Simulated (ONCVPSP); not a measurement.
## Building the ONCV potential for potassium (K) (PBE, scalar-relativistic).

```json
{
 "Element": "potassium (K)",
 "Generator": "ONCVPSP 4.0.1",
 "Type": "optimised norm-conserving Vanderbilt (ONCV)",
 "Functional": "PBE",
 "Relativity": "scalar-relativistic",
 "Frozen core": "[Ne]",
 "Valence charge": "9",
 "Reference configuration": "3s2 3p6 4s0.5 (charge +0.5)",
 "Partial waves": "3s+4s: rc 2.45 bohr, ncon 4, nbas 8, qcut 4.9 1/bohr, 2 projectors; 3p: rc 1.70 bohr, ncon 4, nbas 7, qcut 10.3 1/bohr, 1 projector; d scattering state at 0.26 Ha: rc 1.95 bohr, ncon 4, nbas 8, qcut 5.2 1/bohr, 2 projectors, debl 1.3 Ha",
 "Local potential": "polynomial inside 1.60 bohr (lpopt 5, dvloc0 4 Ha)",
 "Core correction": "Teter function, fcfact 2, rcfact 1.05"
}
```

All-electron outer shells of the reference configuration (PBE, scalar-relativistic, ld1.x):

```csv
shell,level (eV),outermost node (bohr),outermost maximum (bohr)
3s,-38.16,0.48,1.08
3p,-21.62,0.45,1.15
4s,-4.28,1.58,3.78
```

What the tests gave:

```
Cutoffs needed             : 21 Ha and 31 Ha (the cutoffs (Ha) at which the residual kinetic energy of the hardest occupied pseudo-wave falls to 1 and 0.1 mHa per electron)
Ghost test                 : no bound ghost flagged but for a GHOST(-) flag that falls on a real empty level of the atom; no localised positive-energy state flagged
Largest excitation error   : -262 meV (all-electron minus pseudo) for 3s1 3p6 4s1, out of 4 test configurations
rms error of d²Exc/dni dnj : 2.61 mHa without and 1.11 mHa with the model core
```

Generation and tests took about 3.9 s on one core of a shared server CPU.
